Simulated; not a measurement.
Two members of one family (Series W(NH)2X2), computed with an electronic-structure code in the gas phase; def2 core potentials for W, no spin–orbit coupling. The two geometries come from different levels. Names give formal oxidation states. A dash marks a value that wasn't run or was left out as unsound. The structures are stationary points that may keep the symmetry of their start. Remarks come from the PBE and PBE0 runs and from stability tests at other levels; not every state was tested. HOMO above LUMO (over both spins in singlets and doublets, within one spin in higher multiplets; at PBE or PBE0), or a gap under 0.15 eV within one spin, warns that the state may not be the lowest or that an electron is smeared out.

First: W(NH)2(CH2SiH3)2 (singlet, charge 0, r2SCAN-D4/def2-SVP geometry).

Cartesian coordinates in Å:
```
W -0.208 0.022 -0.095
N -0.936 -1.502 -0.602
H -1.678 -2.066 -1.010
N -1.212 1.436 -0.408
H -2.050 1.901 -0.748
C 1.581 0.259 -1.204
Si 1.456 0.310 -3.080
H 2.051 1.200 -0.856
H 2.238 -0.590 -0.924
H 0.898 -0.974 -3.601
H 0.571 1.430 -3.520
H 2.803 0.516 -3.707
C 0.084 -0.093 2.000
Si -1.423 -0.383 3.088
H 0.797 -0.926 2.171
H 0.567 0.855 2.310
H -2.435 0.698 2.886
H -2.056 -1.697 2.762
H -1.049 -0.396 4.539
```

```json
{"level": "PBE-D4/def2-SVP", "HOMO (eV)": "-6.13", "LUMO (eV)": "-2.38", "gap (eV)": "3.75", "vertical IE (eV)": "–", "vertical triplet (eV)": "–"}
{"level": "PBE-D4/def2-TZVP", "HOMO (eV)": "-6.22", "LUMO (eV)": "-2.50", "gap (eV)": "3.72", "vertical IE (eV)": "8.56", "vertical triplet (eV)": "3.62"}
{"level": "r2SCAN-D4/def2-TZVP", "HOMO (eV)": "-6.46", "LUMO (eV)": "-2.36", "gap (eV)": "4.10", "vertical IE (eV)": "–", "vertical triplet (eV)": "3.67"}
{"level": "PBE0-D4/def2-SVP", "HOMO (eV)": "-7.35", "LUMO (eV)": "-1.63", "gap (eV)": "5.72", "vertical IE (eV)": "–", "vertical triplet (eV)": "–"}
{"level": "PBE0-D4/def2-TZVP", "HOMO (eV)": "-7.42", "LUMO (eV)": "-1.69", "gap (eV)": "5.72", "vertical IE (eV)": "8.95", "vertical triplet (eV)": "3.77"}
```

Metal–donor distances: 2 × N 1.76 Å, 2 × C 2.12 Å.

Second: W(NH)2(OSiMe3)2 (singlet, charge 0, PBE-D4/def2-SVP geometry).

```xyz
33

W    -0.401    0.821   -1.159
N    -1.890    0.745   -0.189
H    -2.878    0.970   -0.048
N    -0.678    1.714   -2.658
H    -1.122    2.248   -3.406
O     0.102   -0.967   -1.579
Si   -0.502   -2.551   -1.371
C    -0.840   -2.806    0.464
C     0.834   -3.713   -2.008
C    -2.089   -2.688   -2.380
H    -1.272   -3.807    0.666
H    -1.555   -2.038    0.825
H     0.094   -2.709    1.058
H     1.775   -3.585   -1.435
H     0.519   -4.774   -1.916
H     1.055   -3.512   -3.076
H    -2.838   -1.956   -2.014
H    -1.894   -2.472   -3.450
H    -2.533   -3.702   -2.306
O     0.918    1.733   -0.131
Si    1.104    2.334    1.457
C     0.805    0.905    2.649
C    -0.171    3.698    1.703
C     2.864    2.988    1.575
H     1.534    0.085    2.475
H    -0.214    0.494    2.502
H     0.899    1.227    3.706
H    -1.194    3.293    1.554
H    -0.117    4.129    2.725
H    -0.018    4.518    0.973
H     3.599    2.181    1.379
H     3.035    3.793    0.831
H     3.068    3.402    2.584
```

Task: What does the change do? Estimate second minus first.

Result: 
```
              level  Δ HOMO (eV)  Δ LUMO (eV)  Δ gap (eV)  Δ vertical IE (eV)  Δ vertical triplet (eV)
    PBE-D4/def2-SVP         0.37         1.08        0.71                   –                        –
   PBE-D4/def2-TZVP         0.35         1.06        0.71               -0.31                     0.66
r2SCAN-D4/def2-TZVP         0.31         1.02        0.72                   –                     0.58
   PBE0-D4/def2-SVP         0.22         1.07        0.84                   –                        –
  PBE0-D4/def2-TZVP         0.23         1.05        0.82               -0.19                     0.43
```

Metal–donor distances: 2 × N 1.77 to 1.78 Å, 2 × O 1.90 Å. Remarks: gap within one spin near zero at PBE or PBE0 (+1 doublet).

Wall-clock times: PBE0-D4/def2-SVP single point (2 runs, 19 to 33 atoms), 3.9 to 4.8 s each on 2 to 4 threads, plus one NVIDIA H100 GPU for one of the runs; PBE-D4/def2-SVP single point (2 runs, 19 to 33 atoms), 3.4 to 5.5 s each on 2 to 4 threads, plus one NVIDIA H100 GPU for one of the runs; PBE-D4/def2-TZVP single point (7 runs, 19 to 33 atoms), 4.7 to 21 s each on 2 to 4 threads, plus one NVIDIA H100 GPU for 4 of the runs; PBE0-D4/def2-TZVP single point (7 runs, 19 to 33 atoms), 7 s to 2.2 min each on 2 to 4 threads, plus one NVIDIA H100 GPU for 4 of the runs; r2SCAN-D4/def2-TZVP single point (4 runs, 19 to 33 atoms), 5.5 to 30 s each on 2 to 4 threads, plus one NVIDIA H100 GPU for 2 of the runs; r2SCAN-D4/def2-SVP relaxation (19 atoms), 45 s on 4 threads; PBE-D4/def2-SVP relaxation (33 atoms), 1.8 min on one NVIDIA H100 GPU, with 2 threads. They ran on 2 to 4 threads of AMD EPYC 7R13 or Arm Neoverse V1, plus one NVIDIA H100 GPU for 13 of the runs. Launch command of the longest: `dft run in.yaml --threads 4 --pin off --events-out ev --progress --plain --max-ram 4787MiB`. The times give a sense of scale, and aren't a controlled comparison. The hosts and some GPUs were shared, and the program was a development build.
